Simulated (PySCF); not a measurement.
# Po²⁺: ionisation energy

Po²⁺ [Xe] 4f14 5d10 6s2 6p2 (3P) → Po³⁺ [Xe] 4f14 5d10 6s2 6p1 (2P), as a difference of total energies. Calculation: PySCF 2.14, in ANO-RCC-VTZP (8s7p5d3f2g, 93 functions); the spin-free X2C one-electron Hamiltonian (Gaussian nucleus). Correlated levels: valence: [Xe] 4f14 5d10 frozen; valence and next inner shell: [Kr] 4d10 4f14 frozen. The calculations carry no spin-orbit coupling.

| method | ionisation energy (eV) |
| --- | --- |
| UHF | 25.674 |
| LDA | 26.449 |
| PBE | 26.179 |
| PBE0 | 26.252 |
| r2SCAN | 26.331 |
| M06-2X | 26.346 |
| TPSSh | 26.148 |
| r2SCAN0 | 26.394 |
| MP2 (valence) | 25.966 |
| SCS-MP2 (valence) | 25.911 |
| MP2 (valence and next inner shell) | 26.270 |
| SCS-MP2 (valence and next inner shell) | 26.130 |

Q: How much does correlation contribute at MP2 (valence and next inner shell)?

A: 26.270 − (25.674) = 0.596 eV, measured against UHF.

Spin-orbit coupling is strong in these open shells (close to jj coupling). The scalar numbers leave it out and a first-order estimate fails, so it can dominate the gap to the real levels.

Errors of the correlated levels include the incompleteness of this basis and the frozen core.

For comparison: 27.3 ± 0.7 eV (semi-empirical (NIST evaluation); NIST Atomic Spectra Database, ionization energies).
